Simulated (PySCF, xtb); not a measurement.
C₃H₅FO₂, SMILES C[C@H](F)C(=O)O.

Geometry optimised at PBE0-D3(BJ)/def2-SVP. Other conformers were not sampled.

Method: IEF-PCM-M06-2X/def2-SVP run with PySCF.

The values are the electrostatic part of the solvation free energy, E(continuum) − E(gas) at the gas-phase geometry, in a cavity of scaled van der Waals radii (PySCF's table); cavitation and dispersion terms are not included. In vacuum the orbital gap is 10.97 eV. The dipole moment in vacuum is 0.25 D.

Task: Estimate the values in water (ε = 78.36), 2-propanol (ε = 19.26), diethylether (ε = 4.24). (The exact figures need the calculation; the answer reports its results.)

Result: 
```csv
solvent,ε,ΔG(elec) (kcal/mol),dipole (D),gap (eV)
water,78.36,-7.6,0.24,11.08
2-propanol,19.26,-7.1,0.24,11.07
diethylether,4.24,-5.2,0.24,11.05
```

For comparison, GFN2-xTB/ALPB(water) (xtb, at the GFN2-xTB geometry, all terms of that model) gives -8.6 kcal/mol.
